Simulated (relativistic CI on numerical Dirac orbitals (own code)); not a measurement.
Calculated levels, Md

These numbers are calculated, not measured: Dirac-Coulomb-Breit CI, KLI orbitals optimised for each configuration, model QED (radiative potential, 1s self-energy scaled to tabulated hydrogen-like ionisation energies), valence Slater integrals scaled by 0.85, P86 correlation energy added to each configuration (own radial code, finite nucleus).

Configurations in the expansion (outside the closed core [Rn]): 5f13 7s2, 5f13 7s 7p, 5f13 7p2, 5f13 7s 7d, 5f13 6d2, 5f14 7s, 5f13 7s 6d, 5f14 7p, 5f13 7s 8s, 5f13 7s 8p, 5f13 7s 9s, 5f13 6d 7p, 5f13 7s 6f, 5f14 6d, 5f12 7s2 6d, 5f13 7s 9p. Levels of other configurations are missing.

The lowest level is 5f13 7s2 2F°_7/2, with 96 % of that term; Hund's rules for 5f13 7s2 give 2F° with J = 7/2, in agreement.

```tsv
No.	Configuration	Term	J	E (cm⁻¹)	%	Landé g
1	5f13 7s2	2F°	7/2	0.0	96	1.142
2	5f13 7s 7p	4D	7/2	15946.1	51	1.264
3	5f13 7s2	2F°	5/2	16015.0	96	0.856
4	5f13 7s 7p	2G	7/2	17079.8	47	1.063
5	5f13 7s 7p	4G	9/2	17452.1	48	1.196
6	5f13 7s 7p	4D	5/2	17838.4	28	1.126
7	5f13 7s 7p	4G	11/2	20705.5	97	1.272
8	5f13 7s 7p	2D	3/2	21232.0	73	0.866
9	5f13 7s 7p	4F	9/2	21434.5	54	1.276
10	5f13 7s 7p	2F	5/2	21540.8	46	1.055
11	5f13 7s 7p	2F	7/2	21692.0	36	1.195
12	5f12(3H) 6d	4F	9/2	22454.4	63	1.288
13	5f13 7s 6d	4P°	5/2	23138.1	89	1.571
14	5f13 7s 7p	2F	7/2	24703.3	60	1.133
15	5f12(3H) 6d	2K	15/2	24710.1	57	1.077
16	5f13 7s 6d	4H°	13/2	25045.9	99	1.231
17	5f13 7s 7p	2G	9/2	25106.4	70	1.116
18	5f13 7s 6d	2P°	3/2	25278.6	45	1.460
19	5f12(3H) 6d	4G	11/2	25299.5	76	1.232
20	5f13 7s 6d	4H°	11/2	25357.4	65	1.119
21	5f13 7s 7p	2D	5/2	25421.1	75	1.168
22	5f13 7s 6d	2H°	9/2	25652.9	68	0.928
23	5f12(3H) 6d	4K	17/2	26112.1	97	1.172
24	5f13 7s 6d	4D°	7/2	26178.4	83	1.396
25	5f13 7s 6d	4D°	5/2	26379.5	43	1.249
26	5f13 7s 6d	2D°	3/2	26551.1	69	0.814
27	5f13 7s 6d	4F°	9/2	26788.2	90	1.315
28	5f12(3F) 6d	4F	7/2	27030.5	30	1.190
29	5f12(3H) 6d	4H	13/2	27339.4	48	1.153
30	5f13 7s 6d	4F°	7/2	27434.0	46	1.180
31	5f13 7s 6d	4G°	11/2	27505.4	92	1.259
32	5f13 7s 6d	4G°	9/2	27773.0	54	1.130
33	5f13 7s 6d	2F°	5/2	27919.2	67	0.867
34	5f13 7s 6d	2G°	7/2	27965.7	66	0.893
35	5f13 7s 6d	2P°	1/2	28105.4	60	0.901
36	5f12(3H) 6d	2H	11/2	28410.3	47	1.088
37	5f13 7s 6d	2H°	11/2	28655.3	88	1.091
38	5f12(1G) 6d	2F	5/2	28674.2	27	1.188
39	5f12(3H) 6d	4I	15/2	28731.1	86	1.181
40	5f12 7s2 6d	2G	9/2	29122.5	24	1.124
41	5f13 7s 6d	2P°	3/2	29200.5	57	1.331
42	5f12(3H) 6d	2I	13/2	29276.9	49	1.126
43	5f13 7s 6d	2D°	5/2	29414.8	74	1.153
44	5f14 7s	2S	1/2	29459.7	84	2.000
45	5f13 7s 6d	2F°	7/2	29896.9	75	1.115
46	5f12(3H) 6d	2F	7/2	30034.2	43	1.099
47	5f13 7s 6d	2G°	9/2	30058.2	78	1.098
48	5f12(3H) 6d	2H	11/2	30635.7	39	1.132
49	5f12(3F) 6d	2H	11/2	31674.8	44	1.089
50	5f12(3H) 6d	2G	9/2	31729.5	34	1.114
51	5f12(1G) 6d	2D	3/2	31974.7	50	1.016
52	5f13 7s 7p	4G	5/2	32017.0	64	0.731
53	5f12(3F) 6d	2G	9/2	32095.0	41	1.151
54	5f13 7s 8s	4F°	9/2	32452.4	99	1.333
55	5f12(3F) 6d	4H	13/2	32562.4	62	1.164
56	5f13 7s 8s	4F°	7/2	32719.1	57	1.197
57	5f12(3F) 6d	4P	5/2	32978.5	27	1.191
58	5f13 7s 8s	2F°	5/2	32982.8	74	0.899
59	5f13 7s 7p	2D	5/2	33136.0	38	1.075
60	5f13 7s 7p	4G	7/2	33576.1	48	1.005
61	5f13 7s 7p	4F	3/2	33720.6	45	0.726
62	5f12(3F) 6d	4D	7/2	33780.1	31	1.164
63	5f13 7s 8s	2F°	7/2	34188.8	96	1.143
64	5f13 7s 7p	4D	1/2	36348.5	97	-0.004
65	5f13 7s 7p	4D	3/2	36940.4	48	0.821
66	5f13 7s 7p	2G	9/2	37172.9	57	1.142
67	5f13 7s 7p	4F	5/2	37414.4	54	1.049
68	5f13 7s 7p	4F	7/2	37617.8	36	1.153
69	5f13 7s 8p	4D	7/2	37986.4	60	1.333
70	5f13 7s 8p	4G	9/2	38112.1	37	1.197
```

Energies count from the lowest computed level; ° marks odd parity. Percentages are summed over parent terms; the parents shown are those of the largest component, closed shells are left out there.

The mean weight of the leading LS term, summed over parents, in these 70 levels is 61 %, and that of the leading jj configuration (from the same eigenvectors) 79 %, so jj coupling describes them better and the LS labels are nominal.

For a near-neutral ion this model can misplace configurations by up to about 10,000 cm⁻¹ (more where the count of f electrons changes) and terms by 10 to 25 % of their spread. Rates follow the energies as ν³ (E1, M1) or ν⁵ (E2), so they and the lifetimes can be off by large factors. The fine structure of a lone outer electron comes out too small, for d and f at times inverted, and misplaced configurations move strength between like terms.

LS names give the leading component of a level, which can be under half, so a name can repeat, a term be missing and a line seem to break the LS rules.

Timing: the calculation behind this needed 3.5 s on one thread (processor not recorded).
